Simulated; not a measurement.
Gas-phase electronic energies from the program, PBE0-D4/def2-TZVP geometries. CCSD(T)/CBS adds triple-zeta CCSD(T) − MP2 to the extrapolated MP2 energy (def2 sets, frozen cores). DFT in def2-TZVPP. One conformer a species, not always the lowest.

Reaction (formal exchange of groups at the Si–Si bond): `C[SiH](O)[SiH2]O` + `CNC(N)=S` → `CN[SiH](C)O` + `NC(=S)[SiH2]O`

```csv
level,ΔE (kJ/mol)
PBE0-D4,-62.4
PBE0,-61.4
```

What does CCSD(T)/CBS give? (An estimate is asked.)

Computed: -85.4 kJ/mol. The listed levels differ from it by 23.0, 24.0 kJ/mol.

Largest T1 diagnostic among the species: 0.017.

In def2-TZVPP, CCSD(T) changes the Hartree–Fock value by −9.4 kJ/mol (the triples alone add −1.6 kJ/mol) and MP2 changes it by −15.4 kJ/mol.

CCSD(T)/CBS has its own doubt, a few kJ/mol and more with outer-core shells, so smaller differences from it don't rank the levels.

Wall-clock time of a run on species here: PBE0-D4/def2-TZVP vibrational analysis, 3.7 min. It ran on 4 threads (processor not recorded). Development build of the program.
